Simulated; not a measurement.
CH₆F₂SiSn, SMILES `F[SiH2][CH2][SnH2][F]`. The species carries charge 0 and has multiplicity 1. Correlated methods include outer-core shells of Sn, which these sets cover unevenly. Sn takes the def2 core potential.

Z-matrix (Å, degrees):
```
Si
C 1 1.859
F 1 1.606 2 108.3
H 1 1.480 2 111.2 3 -117.4
H 1 1.480 2 111.2 3 117.4
Sn 2 2.130 1 112.1 3 180.0
H 2 1.093 1 109.9 3 59.5
H 2 1.093 1 110.0 3 -59.5
F 6 1.935 2 101.9 1 0.1
H 6 1.703 2 114.8 1 -112.3
H 6 1.703 2 114.7 1 112.5
```

Give the diagnostics of a CCSD(T)/def2-TZVPP run (frozen core, the Gaussian-basis code of the program). (Estimate.)

The calculation gave: T1 = 0.0127, largest single amplitude 0.020, largest double 0.032, (T) share of the correlation energy 3.0 %, 9 CCSD cycles. The RHF solution is stable towards an unrestricted one. T1 lies under the customary mark of 0.02 for closed shells.
